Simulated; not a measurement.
C₂H₈BCl, closed shell: at the end structure of a reaction step.

The input file, in.yaml:

```yaml
crystal:
  periodic: [false, false, false]
  atoms:
    - {symbol: B, position_ang: [-0.287199, -0.237983, -0.242035]}
    - {symbol: Cl, position_ang: [1.652012, -1.134704, 2.603595]}
    - {symbol: C, position_ang: [0.780009, 0.008362, -1.343904]}
    - {symbol: C, position_ang: [-1.283854, 0.813669, 0.318835]}
    - {symbol: H, position_ang: [0.797989, -1.424519, 1.682837]}
    - {symbol: H, position_ang: [-0.318323, -1.345348, 0.255820]}
    - {symbol: H, position_ang: [0.701989, 0.967519, -1.858684]}
    - {symbol: H, position_ang: [1.768623, -0.039566, -0.864061]}
    - {symbol: H, position_ang: [0.793354, -0.801057, -2.081800]}
    - {symbol: H, position_ang: [-0.991528, 1.029165, 1.356967]}
    - {symbol: H, position_ang: [-1.315700, 1.758919, -0.225710]}
    - {symbol: H, position_ang: [-2.297274, 0.405343, 0.398240]}
basis:
  gaussian: {orbitals: def2-TZVPP}
hamiltonian: {xc: {name: wB97X-V}}
```

Run by:

```bash
dft run in.yaml --threads 4 --pin off --events-out ev --progress --plain --max-ram 9574MiB
```

What the program printed:

```
Functional definition: wB97X-V
  name "wB97X-V"
  cite "Mardirossian & Head-Gordon, Phys. Chem. Chem. Phys. 16, 9904 (2014) doi:10.1039/C3CP54374A"
  cite "Becke, J. Chem. Phys. 107, 8554 (1997) doi:10.1063/1.475007"
  cite "Vydrov & Van Voorhis, J. Chem. Phys. 133, 244103 (2010) doi:10.1063/1.3521275"
  parameter omega = 0.3/bohr
  parameter cx = 0.167
  parameter cx1 = 0.603
  parameter cx2 = 1.194
  parameter css0 = 0.556
  parameter css1 = -0.257
  parameter cos0 = 1.219
  parameter cos1 = -1.850
  parameter b = 6.0
  parameter c = 0.01
  exchange = spin_sum(e_x_unif_sr(omega)*poly(b97_u_x, 1 - cx, cx1, cx2)) + cx*exact_x_sr(omega) + exact_x_lr(omega)
  correlation = spin_sum(e_c_pw_same_spin*poly(b97_u_same, css0, css1))
      + integral(e_c_pw_opposite_spin*poly(b97_u_opposite, cos0, cos1)) + vv10(b, c)
1311 factors; their error is unknown
334 factors; integrals over basis functions are off by at most 3.1e-5 eV
mean field evaluation 1: about -15397.9131 eV, gradient 4.5e1 eV
mean field evaluation 2: about -15400.5596 eV, gradient 3.0e1 eV
mean field evaluation 4: about -15402.5283 eV, gradient 3.8e-1 eV
mean field evaluation 8: about -15402.5386 eV, gradient 4.8e-1 eV
mean field evaluation 16: about -15402.5389 eV, gradient 3.6e-5 eV
mean field -15402.53890798 eV, -566.0328646525 hartree, gradient 3.6e-5 eV, S^2 0.000000; 0 other end points of the search recorded, 0 dependent functions left out
reference -15402.53890587 eV, -566.0328645749 hartree; 21, 21 occupied and 226, 226 virtual orbitals, 1311 factors
Total energy: -15402.53890587 eV, -566.0328645749 hartree
```

The run took about 6 s on 4 CPU threads of an Arm Neoverse V1 (shared host).
